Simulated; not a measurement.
A set of 12 reactions (group exchange), with CCSD(T)/CBS values in kJ/mol:

```json
{"reaction": "`[Cl][InH][SeH]` + `N=C=C[SiH3]` → `N=C=C([SiH3])[SeH]` + `[Cl][InH2]`", "ΔE": "158.9"}
{"reaction": "`BCC(N)F` + `BCCCl` → `BBCCCl` + `CC(N)F`", "ΔE": "5.9"}
{"reaction": "`C[O][Ge][NH2]` + `CC` → `C[CH2][Ge][O]C` + NH₃", "ΔE": "87.9"}
{"reaction": "`CCCBr` + `FC([SiH3])Br` → `CC(F)([SiH3])Br` + `CCBr`", "ΔE": "-20.7"}
{"reaction": "`NB(Cl)CO` + `[SH][AlH][Br]` → `O[CH2][Al]([SH])[Br]` + `NBCl`", "ΔE": "21.1"}
{"reaction": "`CC[O][GaH2]` + `SBS` → `CCB(S)S` + `[OH][GaH2]`", "ΔE": "-87.0"}
{"reaction": "`OBC[SiH3]` + `C=NC(C)(F)F` → `C=NBC[SiH3]` + `CC(O)(F)F`", "ΔE": "35.1"}
{"reaction": "`CC(=O)CC=O` + BH₃ → `BCC(C)=O` + `C=O`", "ΔE": "-25.5"}
{"reaction": "`O[SiH2][CH2][ZnH]` + `CC=O` → `O=C[CH2][ZnH]` + `C[SiH2]O`", "ΔE": "7.5"}
{"reaction": "`CCCCO` + `CCCl` → `CCCCCCl` + CH₃OH", "ΔE": "9.8"}
{"reaction": "`C[AsH]C` + `F/C=C/[SiH3]` → `C[As](C)[SiH3]` + `C=CF`", "ΔE": "-20.5"}
{"reaction": "`C[SiH2][SnH3]` + `[CH3][GeH]` → `C[CH2][GeH]` + `[SiH3][SnH3]`", "ΔE": "49.2"}
```

Isolated molecules relaxed with PBE0-D4/def2-TZVP; ΔE leaves out vibrations. CCSD(T)/CBS adds triple-zeta CCSD(T) − MP2 to the extrapolated MP2 energy (def2 sets, frozen cores). This one scheme is used for every species. DFT in def2-TZVPP. B3LYP here is the variant with VWN-RPA as its local correlation; programs differ in this. Elements past krypton have def2 core potentials. For As, Br, Ga, Ge, In, Se, Sn outer-core shells are correlated without core-valence functions, which leaves a few kJ/mol of doubt a bond. Scalar relativity is left out up to krypton. One conformer a species, not always the lowest.

Give the mean, mean absolute and largest difference (level minus CCSD(T)/CBS, kJ/mol) for: PBE-D4, r2SCAN-D4, ωB97X-V, ωB97M-V, r2SCAN, PBE0, B3LYP, HF/def2-TZVPP, MP2/def2-TZVPP, SCS-MP2/def2-TZVPP, CCSD(T)/def2-TZVPP, HF/def2-QZVPP, MP2/CBS(def2), CCSD/CBS(def2). (Best estimate.)

The program gave:
```csv
level,mean,mean absolute,largest
PBE-D4,-4.0,5.4,-19.8
r2SCAN-D4,-0.7,4.7,-14.4
ωB97X-V,0.9,3.2,-7.6
ωB97M-V,0.6,2.4,-6.3
r2SCAN,-0.3,5.0,-14.4
PBE0,-1.0,4.2,-14.3
B3LYP,0.7,6.0,13.6
HF/def2-TZVPP,6.6,7.7,17.6
MP2/def2-TZVPP,0.0,3.0,-8.0
SCS-MP2/def2-TZVPP,1.2,3.3,-9.8
CCSD(T)/def2-TZVPP,0.3,1.9,-8.8
HF/def2-QZVPP,6.6,7.8,18.0
MP2/CBS(def2),-0.3,2.3,-9.2
CCSD/CBS(def2),0.8,0.9,2.7
```

The largest T1 diagnostic in the set is 0.016, for `O=C[CH2][ZnH]` (customary mark 0.02).

CCSD(T)/CBS is a level of theory with its own doubt, and the functionals carry their triple-zeta basis error, so these figures describe this set and don't rank the functionals.

Wall times of runs on species here (4 to 17 atoms): PBE-D4/def2-TZVPP single point (48 runs), 0.4 to 7.5 s each on 2 to 4 threads, plus one NVIDIA H100 GPU for 2 of the runs; wB97X-V/def2-TZVPP single point (48 runs), 0.95 to 18 s each on 2 to 4 threads, plus one NVIDIA H100 GPU for 2 of the runs; MP2/def2-QZVPP single point (35 runs), 4.8 to 41 s each on 2 to 4 threads, plus one NVIDIA H100 GPU for 3 of the runs; PBE0-D4/def2-TZVP vibrational analysis (38 runs), 3.5 s to 3.7 min each on 2 to 4 threads, plus one NVIDIA H100 GPU for one of the runs. They ran on various AMD EPYC, Arm Neoverse and Intel Xeon processors (where recorded). Some hosts and some GPUs were shared with other jobs. The program was a development build.
